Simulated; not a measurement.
Results of a calculation; reference values are marked as such.
Correlation energies from several functionals, in hartree. Species: Rf4+ [Rn] 5f14; Zn+ [Ar] 3d10 4s1; Cs [Xe] 6s1; Mn+ [Ar] 3d5 4s1; P [Ne] 3s2 3p3. Level of theory: non-relativistic Kohn-Sham, LDA (Slater exchange, Perdew-Wang correlation), spin-polarised, spherical densities, point nucleus (a radial shooting solver on a logarithmic mesh with Libxc functionals). Every spin shell is full or empty, so the densities are truly spherical. Functionals are evaluated on that one density, not self-consistently.

functional,Rf4+,Zn+,Cs,Mn+,P
PW92,-11.043,-2.6069,-5.2582,-1.9971,-1.1123
VWN5,-11.086,-2.6195,-5.2805,-2.0072,-1.1181
PZ,-11.058,-2.6020,-5.2588,-1.9855,-1.1075
Chachiyo,-10.936,-2.5669,-5.1907,-1.9584,-1.0898
PBE,-6.6522,-1.3749,-2.9546,-1.0131,-0.52375
PBEsol,-7.3979,-1.5758,-3.3406,-1.1692,-0.61535
AM05,-10.470,-2.4018,-4.9042,-1.8322,-1.0065
TPSS,-6.6487,-1.3770,-2.9548,-1.0143,-0.52887
revTPSS,-6.6918,-1.3984,-2.9905,-1.0324,-0.54387
SCAN,-6.7100,-1.3918,-2.9549,-1.0191,-0.52363
r2SCAN,-6.7091,-1.3998,-2.9740,-1.0272,-0.52834
B95,-8.3557,-1.6465,-3.6130,-1.1970,-0.60009
Tao-Mo,-6.5366,-1.3111,-2.8561,-0.95424,-0.47734

Run times: 5 timed runs behind this needed 0.14 to 0.33 s of wall time each (median 0.22 s), on one thread (processor not recorded).
